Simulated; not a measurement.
Values are calculated unless marked as measured or tabulated.
Species: Bh VIII. Configuration: [Rn] 5f14. Level of theory: scalar-relativistic Kohn-Sham, PBEsol, spin-polarised, spherical densities, finite nucleus; Fermi nuclear charge, rms radius 5.97 fm (estimated from 0.836 A^(1/3) + 0.57 fm) (a radial shooting solver on a logarithmic mesh with Libxc functionals).

Radial electron density D(r) = 4 pi r^2 rho(r):

| r (bohr) | D(r) (e/bohr) |
|---|---|
| 0.001115 | 57.55 |
| 0.001475 | 75.76 |
| 0.001967 | 97.68 |
| 0.002624 | 121.3 |
| 0.0035 | 143.5 |
| 0.004668 | 159.5 |
| 0.006225 | 164.5 |
| 0.008303 | 157.0 |
| 0.01107 | 143.8 |
| 0.01465 | 141.1 |
| 0.01954 | 163.6 |
| 0.02607 | 203.1 |
| 0.03477 | 220.4 |
| 0.04637 | 194.1 |
| 0.06185 | 175.1 |
| 0.08249 | 206.8 |
| 0.11 | 209.3 |
| 0.1456 | 155.3 |
| 0.1942 | 155.9 |
| 0.259 | 157.9 |
| 0.3454 | 89.06 |
| 0.4606 | 64.21 |
| 0.6144 | 61.67 |
| 0.8195 | 39.38 |
| 1.093 | 21.33 |
| 1.446 | 8.903 |
| 1.929 | 1.836 |
| 2.572 | 0.1414 |
| 3.431 | 0.002875 |

D(r) has 5 maxima, at r = 0.00603, 0.0337, 0.0968, 0.230, 0.528 bohr, and minima at 0.0133, 0.0594, 0.165, 0.446 bohr, inside which lie 1.79, 10.58, 30.23, 62.95 electrons.

The calculation behind this needed 0.35 s on one thread (processor not recorded).
